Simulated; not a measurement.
`N[CH2][ZnH]` + `C[SiH](F)[SiH2]S` → `C[SiH](F)[ZnH]` + `NC[SiH2]S`  (redistribution)

Computed with an electronic-structure code on PBE0-D4/def2-TZVP structures; ΔE is electronic, products minus reactants. CCSD(T)/CBS is the MP2 limit (def2-TZVPP, def2-QZVPP) plus CCSD(T) − MP2 in def2-TZVPP, frozen cores. DFT in def2-TZVPP. B3LYP here is the variant with VWN-RPA as its local correlation; programs differ in this. Scalar relativity is left out up to krypton. One conformer a species, not always the lowest.

| level | ΔE (kJ/mol) |
| --- | --- |
| r2SCAN-D4 | -37.4 |
| B3LYP-D4 | -39.3 |
| ωB97M-V | -45.4 |
| B3LYP | -42.4 |
| MP2/def2-TZVPP | -35.6 |
| CCSD(T)/def2-TZVPP | -36.9 |
| SCS-MP2/def2-QZVPP | -38.6 |
| CCSD/CBS(def2) | -40.4 |

Q: What does CCSD(T)/CBS give? (Best estimate.)

A: Computed: -38.2 kJ/mol. The listed levels differ from it by 0.8, -1.1, -7.2, -4.2, 2.6, 1.3, -0.4, -2.2 kJ/mol.

Largest T1 diagnostic among the species: 0.014.

In def2-TZVPP, CCSD(T) changes the Hartree–Fock value by +15.9 kJ/mol (the triples alone add +2.2 kJ/mol) and MP2 changes it by +17.2 kJ/mol. The D4 term adds +3.2 kJ/mol with B3LYP and +1.9 kJ/mol with PBE0; it sums over pairs of atoms, weighted by their polarisabilities, and B3LYP, whose exchange is more repulsive, gets the larger term.

CCSD(T)/CBS has its own doubt, a few kJ/mol, so smaller differences from it don't rank the levels.

Wall-clock times of runs on species here (8 to 12 atoms): PBE0-D4/def2-TZVPP single point (4 runs), 2.3 to 4.3 s each on 2 to 4 threads; CCSD(T)/def2-TZVPP single point (2 runs), 89 s to 2.5 min each on 4 threads. They ran on various Arm Neoverse and Intel Xeon processors. The hosts were shared with other jobs. The program was a development build.
